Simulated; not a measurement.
Start from `CB(F)[SiH3]` and change one atom or group to get `CB([SiH3])S`.

PBE0-D4/def2-TZVP geometries, multiplicity 1. Each molecule was computed in one conformer, which needn't be the lowest.

| property | `CB(F)[SiH3]` |
| --- | --- |
| LUMO energy (B3LYP/def2-TZVPP) / eV | -1.42 |
| HOMO–LUMO gap (ωB97M-V/def2-TZVPP) / eV | 10.91 |
| LUMO energy (PBE0/def2-TZVPP) / eV | -1.22 |
| HOMO energy (PBE0/def2-TZVPP) / eV | -7.95 |
| HOMO energy (PBE/def2-TZVPP) / eV | -6.65 |
| HOMO–LUMO gap (PBE0/def2-TZVPP) / eV | 6.73 |

**Question.** Give the same properties after the change, and the shifts. (Estimate.)

**Answer.** Computed: 
```csv
property,`CB([SiH3])S`,shift
LUMO energy (B3LYP/def2-TZVPP) / eV,-1.52,-0.10
HOMO–LUMO gap (ωB97M-V/def2-TZVPP) / eV,10.83,-0.08
LUMO energy (PBE0/def2-TZVPP) / eV,-1.37,-0.15
HOMO energy (PBE0/def2-TZVPP) / eV,-8.10,-0.15
HOMO energy (PBE/def2-TZVPP) / eV,-6.89,-0.24
HOMO–LUMO gap (PBE0/def2-TZVPP) / eV,6.73,0.00
```

B3LYP here is the variant with VWN-RPA as its local correlation; programs differ in this.

Positive LUMOs are unbound, so they and the gaps depend on the basis.

Wall-clock times of runs on species here (10 to 11 atoms): PBE0-D4/def2-TZVPP single point (2 runs), 3.4 to 4.2 s each; PBE0-D4/def2-TZVP vibrational analysis (2 runs), 2.4 to 3 min each. They ran on 2 threads of AMD EPYC 7R32 (where recorded). Some hosts were shared, and the program was a development build.
